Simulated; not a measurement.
Values are calculated unless marked as measured or tabulated.
Species: Am43+. Configuration: [Kr] 4d10 4f6. Code: a radial shooting solver on a logarithmic mesh with Libxc functionals. Model: Dirac Kohn-Sham, relativistic LDA (MacDonald-Vosko exchange, VWN5 correlation), spin-unpolarised, spherical densities, finite nucleus; open shells fill j = l - 1/2 first; Fermi nuclear charge, rms radius 5.9048 fm.

Unscreened Slater integrals over Kohn-Sham orbitals (hartree). Large and small components are both included. Empty in this configuration: 4f7/2.

integral,value
"F0(4f5/2,4f5/2)",3.0840
"F2(4f5/2,4f5/2)",1.6420
"F4(4f5/2,4f5/2)",1.0738
"F0(4f5/2,4d5/2)",2.9084
"F2(4f5/2,4d5/2)",1.4371
"F4(4f5/2,4d5/2)",0.92896
"G1(4f5/2,4d5/2)",1.4404
"G3(4f5/2,4d5/2)",0.99832
"G5(4f5/2,4d5/2)",0.73475
"F0(4f5/2,4d3/2)",2.9534
"F2(4f5/2,4d3/2)",1.4687
"G1(4f5/2,4d3/2)",1.5200
"G3(4f5/2,4d3/2)",1.0447
"F0(4f5/2,4p3/2)",2.8955
"F2(4f5/2,4p3/2)",1.4401
"G2(4f5/2,4p3/2)",1.1042
"G4(4f5/2,4p3/2)",0.81607
"F0(4f5/2,4f7/2)",3.0640
"F2(4f5/2,4f7/2)",1.6342
"F4(4f5/2,4f7/2)",1.0695
"G2(4f5/2,4f7/2)",1.6150
"G4(4f5/2,4f7/2)",1.0574
"G6(4f5/2,4f7/2)",0.77483
"F0(4d5/2,4d5/2)",2.8096
"F2(4d5/2,4d5/2)",1.4289
"F4(4d5/2,4d5/2)",0.97087
"F0(4d5/2,4d3/2)",2.8478
"F2(4d5/2,4d3/2)",1.4435
"G2(4d5/2,4d3/2)",1.4308
"G4(4d5/2,4d3/2)",0.97266
"F0(4d5/2,4p3/2)",2.7968
"F2(4d5/2,4p3/2)",1.4272
"G1(4d5/2,4p3/2)",1.7635
"G3(4d5/2,4p3/2)",1.1307
"F0(4d5/2,4f7/2)",2.8922
"F2(4d5/2,4f7/2)",1.4379
"F4(4d5/2,4f7/2)",0.93244
"G1(4d5/2,4f7/2)",1.4587
"G3(4d5/2,4f7/2)",1.0105
"G5(4d5/2,4f7/2)",0.74367
"F0(4d3/2,4d3/2)",2.8885
"F2(4d3/2,4d3/2)",1.4622
"F0(4d3/2,4p3/2)",2.8339
"F2(4d3/2,4p3/2)",1.4383
"G1(4d3/2,4p3/2)",1.7465
"G3(4d3/2,4p3/2)",1.1244
"F0(4d3/2,4f7/2)",2.9363
"F2(4d3/2,4f7/2)",1.4685
"G3(4d3/2,4f7/2)",1.0436
"G5(4d3/2,4f7/2)",0.76514
"F0(4p3/2,4p3/2)",2.7923
"F2(4p3/2,4p3/2)",1.4472
"F0(4p3/2,4f7/2)",2.8798
"F2(4p3/2,4f7/2)",1.4417
"G2(4p3/2,4f7/2)",1.1174
"G4(4p3/2,4f7/2)",0.82505
"F0(4f7/2,4f7/2)",3.0446
"F2(4f7/2,4f7/2)",1.6272
"F4(4f7/2,4f7/2)",1.0657
"F6(4f7/2,4f7/2)",0.78094

The run behind this took 0.12 s of wall time on one thread (processor not recorded).
